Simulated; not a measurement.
Reactions of CH$_{10}$BNSi$_{2}$ (`BN(C)[SiH2][SiH3]`).

Isolated molecules relaxed with PBE0-D4/def2-TZVP; ΔE leaves out vibrations. CCSD(T)/CBS adds triple-zeta CCSD(T) − MP2 to the extrapolated MP2 energy (def2 sets, frozen cores). This one scheme is used for every species. Double bonds are as drawn, so ΔE can hold a change between cis and trans. Functionals use def2-TZVPP. For Ge outer-core shells are correlated without core-valence functions, which leaves a few kJ/mol of doubt a bond. Scalar relativity is left out up to krypton. One conformer a species, not always the lowest.

```json
{"reaction": "`BN(C)[SiH2][SiH3]` + `OB1N[SiH2]1` → `C[SiH]1NB1O` + `BN[SiH2][SiH3]`", "ωB97M-V (kJ/mol)": "-74", "HF/CBS(def2) (kJ/mol)": "-78", "CCSD(T)/CBS(def2) (kJ/mol)": "-73"}
{"reaction": "`BN(C)[SiH2][SiH3]` + `CNC` → `BN(C)C` + `CN[SiH2][SiH3]`", "ωB97M-V (kJ/mol)": "-10", "HF/CBS(def2) (kJ/mol)": "-11", "CCSD(T)/CBS(def2) (kJ/mol)": "-10"}
{"reaction": "`BN(C)[SiH2][SiH3]` + `[NH2][Al]([NH2])[OH]` → `[NH2][Al]([NH2])[O][SiH3]` + `BN(C)[SiH3]`", "ωB97M-V (kJ/mol)": "-115", "HF/CBS(def2) (kJ/mol)": "-152", "CCSD(T)/CBS(def2) (kJ/mol)": "-112"}
{"reaction": "`BN(C)[SiH2][SiH3]` + `[CH3][GeH]([NH2])[SH]` → `BN(C)[SiH2]N` + `[CH3][GeH]([SiH3])[SH]`", "ωB97M-V (kJ/mol)": "-69", "HF/CBS(def2) (kJ/mol)": "-69", "CCSD(T)/CBS(def2) (kJ/mol)": "-65"}
{"reaction": "`BN(C)[SiH2][SiH3]` + `NC/N=C/S` → `BN(C)[SiH2]S` + `NC/N=C/[SiH3]`", "ωB97M-V (kJ/mol)": "-63", "HF/CBS(def2) (kJ/mol)": "-74", "CCSD(T)/CBS(def2) (kJ/mol)": "-63"}
{"reaction": "`BN(C)[SiH2][SiH3]` + `[SiH3][NH][GeH3]` → `[SiH3][N]([SiH3])[GeH3]` + `BN(C)[SiH3]`", "ωB97M-V (kJ/mol)": "-60", "HF/CBS(def2) (kJ/mol)": "-72", "CCSD(T)/CBS(def2) (kJ/mol)": "-60"}
{"reaction": "`BN(C)[SiH2][SiH3]` + `O[Si](Cl)(Cl)Cl` → `[SiH3]O[Si](Cl)(Cl)Cl` + `BN(C)[SiH3]`", "ωB97M-V (kJ/mol)": "-105", "HF/CBS(def2) (kJ/mol)": "-140", "CCSD(T)/CBS(def2) (kJ/mol)": "-105"}
{"reaction": "`BN(C)[SiH2][SiH3]` + `BN` → `BN[SiH2][SiH3]` + `BNC`", "ωB97M-V (kJ/mol)": "2", "HF/CBS(def2) (kJ/mol)": "-10", "CCSD(T)/CBS(def2) (kJ/mol)": "2"}
{"reaction": "`BN(C)[SiH2][SiH3]` + `NN` → `NN[SiH3]` + `BN(C)[SiH3]`", "ωB97M-V (kJ/mol)": "-43", "HF/CBS(def2) (kJ/mol)": "-59", "CCSD(T)/CBS(def2) (kJ/mol)": "-38"}
{"reaction": "`BN(C)[SiH2][SiH3]` + H₂S → `[SiH3][SiH2]S` + `BNC`", "ωB97M-V (kJ/mol)": "-20", "HF/CBS(def2) (kJ/mol)": "-25", "CCSD(T)/CBS(def2) (kJ/mol)": "-19"}
```

Largest T1 diagnostic: 0.013, for `OB1N[SiH2]1`.

Wall-clock times of runs on species here (3 to 15 atoms): PBE0-D4/def2-TZVPP single point (26 runs), 0.25 to 6 s each on 2 to 4 threads, plus one NVIDIA H100 GPU for one of the runs; wB97M-V/def2-TZVPP single point (26 runs), 0.7 to 23 s each on 2 to 4 threads, plus one NVIDIA H100 GPU for one of the runs; PBE0-D4/def2-TZVP relaxation (26 runs), 0.6 s to 2.6 min each on 2 to 4 threads, plus one NVIDIA H100 GPU for one of the runs; PBE0-D4/def2-TZVP vibrational analysis (19 runs), 2.9 s to 5 min each on 2 to 4 threads. They ran on various AMD EPYC, Arm Neoverse and Intel Xeon processors (where recorded). Some hosts and some GPUs were shared with other jobs. The program was a development build.
